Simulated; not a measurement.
The aim was a calculation of CH$_{2}$N (SMILES C#[NH+]), charge +1, singlet, geometry from GFN2-xTB with HF/cc-pVDZ.

Input for the program:
Input:
```yaml
crystal:
  periodic: [false, false, false]
  atoms:
    - {symbol: C, position_ang: [-0.00000000, -0.00000000, -0.60033820]}
    - {symbol: N, position_ang: [0.00000000, 0.00000000, 0.53266727]}
    - {symbol: H, position_ang: [-0.00000000, -0.00000000, -1.67488159]}
    - {symbol: H, position_ang: [0.00000000, 0.00000000, 1.54823991]}
basis:
  gaussian:
    orbitals: cc-pVDZ
hamiltonian:
  xc: hf
total_charge: 1
accuracy: tight
```

What the program printed (banner, timings and long lists left out):

```
Error: YAML parse error: error: line 14 column 1: unknown variant `tight`, expected one of low, medium, high
  --> <input>:14:1
   |
12 |   xc: hf
13 | total_charge: 1
14 | accuracy: tight
   | ^ unknown variant `tight`, expected one of low, medium, high
```

Question: Why isn't this the intended calculation, and what should change?

Answer: accuracy has a value that isn't offered. The program stops before any SCF cycle: `Error: YAML parse error: error: line 14 column 1: unknown variant 'tight', expected one of low, medium, high`. Mend: low, medium or high.
```diff
 total_charge: 1
-accuracy: tight
```
The mended run converges to -93.16831 Eh.
